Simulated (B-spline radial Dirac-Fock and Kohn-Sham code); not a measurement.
## EELS cross sections of the Fe M2 (3p1/2) edge

System: the free iron atom, [Ar] 3d6 4s2. These are calculated numbers from a radial finite-basis atomic code; the model is the first Born approximation with generalised oscillator strengths from a Dirac-Hartree-Slater potential (longitudinal and transverse terms; continuum final states only, so no white lines or fine structure). The edge is taken at 67.22 eV (orbital energy of the model).

Generalised oscillator strength df/dE of the whole subshell in 10⁻³ per eV, against momentum transfer:

```csv
q (1/a₀),10 eV above,40 eV above,80 eV above,200 eV above
0.0400,2.31,2.13,2.82,2.03
0.0527,2.31,2.14,2.82,2.03
0.0695,2.32,2.14,2.82,2.03
0.0916,2.34,2.15,2.83,2.03
0.121,2.36,2.17,2.84,2.03
0.159,2.40,2.20,2.86,2.04
0.210,2.47,2.26,2.89,2.04
0.277,2.59,2.36,2.95,2.04
0.365,2.79,2.52,3.04,2.04
0.481,3.12,2.79,3.21,2.05
0.634,3.64,3.22,3.50,2.07
0.836,4.37,3.86,3.98,2.11
1.10,5.20,4.70,4.74,2.19
1.45,5.70,5.50,5.80,2.41
1.91,5.16,5.63,6.74,2.94
2.52,3.46,4.43,6.37,4.12
3.33,1.71,2.39,3.99,5.42
4.39,0.671,0.923,1.54,3.97
5.78,0.194,0.275,0.421,1.28
7.62,0.0327,0.0514,0.0775,0.225
10.0,0.00352,0.00586,0.00886,0.0235
13.2,0.000610,0.000903,0.00129,0.00259
17.5,0.000198,0.000288,0.000403,0.000749
23.0,5.17e-05,7.43e-05,0.000105,0.000199
30.3,8.94e-06,1.26e-05,1.78e-05,3.36e-05
40.0,1.05e-06,1.46e-06,2.06e-06,3.86e-06
```

As q goes to zero the values tend to the optical oscillator strength. At 200 eV above the edge the largest value on this grid is at q = 3.33 per a₀; a free electron at rest would take up the loss of 267 eV at q = 4.43 per a₀, where the Bethe ridge forms once the loss is well above the edge energy.
